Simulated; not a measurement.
Reactions of Br2F2Ge, SMILES `[F][Ge]([F])([Br])[Br]`.

Calculated with an electronic-structure code (gas phase, PBE0-D4/def2-TZVP geometries, no zero-point term in ΔE). CBS: MP2 limit from def2 TZ/QZ plus the TZ coupled-cluster correction, frozen cores. This one scheme is used for every species, atoms too. Functionals use def2-TZVPP. No spin–orbit coupling; open shells (•) take unrestricted orbitals. Spin–orbit coupling would lower the free atoms: a little for F; clearly for Br, Ge. For Br, Ge outer-core shells are correlated without core-valence functions, so the limit isn't a true one: a few kJ/mol of doubt a bond, and 10 to 20 or more in all where bonds break to atoms. Scalar relativity is left out up to krypton.

```json
{"reaction": "`[F][Ge]([F])([Br])[Br]` + `FC(Cl)(Br)Br` → `[F][Ge]([F])([F])[Br]` + `ClC(Br)(Br)Br`", "CCSD(T)/CBS(def2) (eV)": "0.18"}
{"reaction": "`[F][Ge]([F])([Br])[Br]` → Br₂ + `[F][Ge][F]`", "CCSD(T)/CBS(def2) (eV)": "?"}
{"reaction": "`[F][Ge]([F])([Br])[Br]` → `FBr` + `[F][Ge][Br]`", "CCSD(T)/CBS(def2) (eV)": "4.30"}
{"reaction": "`[F][Ge]([F])([Br])[Br]` + HCl → `[F][Ge]([F])([Cl])[Br]` + HBr", "CCSD(T)/CBS(def2) (eV)": "?"}
{"reaction": "`[F][Ge]([F])([Br])[Br]` → Br• + `[F][Ge]([F])[Br]`•", "CCSD(T)/CBS(def2) (eV)": "?"}
{"reaction": "`[F][Ge]([F])([Br])[Br]` + CH₄ → `[CH3][Ge]([F])([F])[Br]` + HBr", "CCSD(T)/CBS(def2) (eV)": "0.61"}
{"reaction": "`[F][Ge]([F])([Br])[Br]` + H–F → `[F][Ge]([F])([F])[Br]` + HBr", "CCSD(T)/CBS(def2) (eV)": "0.21"}
{"reaction": "`[F][Ge]([F])([Br])[Br]` → `[Br][Ge][Br]` + F₂", "CCSD(T)/CBS(def2) (eV)": "7.24"}
{"reaction": "`[F][Ge]([F])([Br])[Br]` → 2 Br• + 2 F• + Ge•", "CCSD(T)/CBS(def2) (eV)": "16.43"}
```

**Question.** Fill in the missing values. (Estimate.)

**Answer.** The program gave: `[F][Ge]([F])([Br])[Br]` → Br₂ + `[F][Ge][F]`: +2.80 eV; `[F][Ge]([F])([Br])[Br]` + HCl → `[F][Ge]([F])([Cl])[Br]` + HBr: +0.08 eV; `[F][Ge]([F])([Br])[Br]` → Br• + `[F][Ge]([F])[Br]`•: +3.81 eV.

Largest T1 diagnostic: 0.015, for `[F][Ge][F]`.

Wall times of runs on species here (2 to 8 atoms): PBE0-D4/def2-TZVPP single point (17 runs), 0.15 to 7 s each on 2 to 4 threads; CCSD(T)/def2-TZVPP single point (17 runs), 0.25 s to 8.4 min each on 2 to 4 threads, plus one NVIDIA H100 GPU for one of the runs; PBE0-D4/def2-TZVP relaxation (17 runs), 0.65 to 53 s each on 2 to 4 threads, plus one NVIDIA H100 GPU for one of the runs; PBE0-D4/def2-TZVP vibrational analysis (17 runs), 1.2 s to 4.7 min each on 2 to 4 threads, plus one NVIDIA H100 GPU for one of the runs. They ran on AMD EPYC 7R13 or Arm Neoverse V1 (where recorded). Some hosts and some GPUs were shared, and the program was a development build.
